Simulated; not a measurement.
Correlation energies from several functionals, in hartree. Species: Cn [Rn] 5f14 6d10 7s2; Sr+ [Kr] 5s1; Ra+ [Rn] 7s1. Method: non-relativistic Kohn-Sham, exchange-only PBE, spin-polarised, spherical densities, point nucleus; computed with a radial shooting solver on a logarithmic mesh with Libxc functionals. Every spin shell is full or empty, so the densities are truly spherical. Functionals are evaluated on that one density, not self-consistently.

functional       Cn      Sr+      Ra+
PW92        -12.201  -3.4014  -9.1456
VWN5        -12.248  -3.4168  -9.1818
Wigner      -6.0855  -1.9386  -4.6784
Chachiyo    -12.082  -3.3538  -9.0492
PBE         -7.4168  -1.8237  -5.4029
PBEsol      -8.2388  -2.0840  -6.0428
LYP         -6.2556  -1.8078  -4.7311
PW91        -7.9212  -1.9800  -5.7948
AM05        -11.578  -3.1462  -8.6300
OP (B88)    -6.1719  -1.7449  -4.6411
revTPSS     -7.4641  -1.8519  -5.4435
SCAN        -7.4727  -1.8255  -5.4374
r2SCAN      -7.4727  -1.8410  -5.4580
Tao-Mo      -7.2883  -1.7448  -5.2848

Cost: 3 timed runs behind this took 0.16 to 0.31 s of wall time each, on one thread (processor not recorded).
